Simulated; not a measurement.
Problem. These are the eigenvalues of the occupied orbitals of an atom or ion with whole-number occupations (hartree). All-electron calculation, scalar-relativistic Kohn-Sham, PBEsol, spin-unpolarised, spherical densities, finite nucleus; Fermi nuclear charge, rms radius of each element as measured or else 0.836 A^(1/3) + 0.57 fm. Program: a radial shooting solver on a logarithmic mesh with Libxc functionals.

orbital  eigenvalue
1s        -4978.237
2s        -954.7876
2p        -774.9046
3s        -246.4560
3p        -197.2400
3d        -158.5278
4s        -65.59429
4p        -49.55391
4d        -34.81973
4f        -19.72609
5s        -15.53597
5p        -10.41759
5d         -5.42246
6s         -2.79103
6p         -1.57748
5f         -0.89034
7s         -0.62848

Which element is it, and in what charge state? The configuration may be excited.

Solution. Z = 98, californium, charge +2: Cf2+ in [Rn] 5f9 7s1. The list shows which subshells hold electrons but not how many an open one holds; the 1s level, -4978.2 hartree, gives Z - s = 99.8 by -(Z - s)^2/2, which with screening and relativity narrows Z to a few neighbours, and the depths of the outer levels then fix element, charge and occupations together.

Timing: the calculation behind this took 0.24 s of wall time on one thread (processor not recorded).
